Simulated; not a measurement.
Coupled-cluster diagnostics for Ti4Si.

Geometry of the singlet (PBE-D4/def2-SVP):

```csv
atom,x (Å),y (Å),z (Å)
Ti1,-1.195,-0.932,-1.328
Ti2,0.353,-1.214,0.774
Ti3,0.598,0.463,-1.244
Ti4,-1.089,0.647,0.772
Si5,1.334,1.035,1.026
```

Correlated methods freeze 25 core orbitals; core or outer-core shells of Ti are correlated, in sets that lack core-valence functions. At PBE0-D4/def2-TZVP a broken-symmetry singlet of charge 0 lies 0.07 eV below the triplet, each at its own geometry. The structure comes from a short search, and lower isomers may exist.

Geometry of the charge 0 triplet (PBE-D4/def2-SVP):

```tsv
atom	x (Å)	y (Å)	z (Å)
Ti1	1.860	-0.413	0.439
Ti2	-0.418	-1.418	0.123
Ti3	0.095	0.957	1.121
Ti4	0.328	0.308	-1.414
Si5	-1.865	0.566	-0.270
```

Geometry of the charge 0 quintet (PBE-D4/def2-SVP):

```xyz
5

Ti   -1.4613    0.3626    1.1877
Ti   -0.4339   -1.4087   -0.1555
Ti   -0.5125    1.1543   -0.8180
Ti    0.9737    0.1138    1.1117
Si    1.4339   -0.2220   -1.3259
```

Problem. Estimate the CCSD(T) correlation energy, the shares of MP2 and (T), T1 and the reference's ⟨S²⟩ for: charge 0, singlet, own geometry in def2-SVP; charge 0, triplet, own geometry in def2-SVP; charge 0, quintet, own geometry in def2-SVP; and the rough time on 4 threads of Arm Neoverse V2 on a shared host.

Solution. 
```tsv
state	basis	correlation (eV)	MP2 share (%)	(T) share (%)	T1	⟨S²⟩ (pure)	wall time	remarks
charge 0, singlet, own geometry	def2-SVP	-45.376	76.3	17.2	0.192	0.00 (0.00)	3.9 min	flagged by the program, large T1, restricted SCF unstable
charge 0, triplet, own geometry	def2-SVP	-35.085	76.7	10.4	0.133	6.54 (2.00)	4.9 min	large T1, spin-contaminated
charge 0, quintet, own geometry	def2-SVP	-36.692	72.3	13.7	0.210	9.75 (6.00)	6.3 min	flagged by the program, large T1, spin-contaminated
```
Customary marks for T1 are 0.02 (closed shells), 0.045 (open shells) and about 0.05 (3d metals). T1 exceeds 0.02 in 3 of 3 rows and 0.045 in 3; the higher it lies, the less the single-reference result can be trusted.
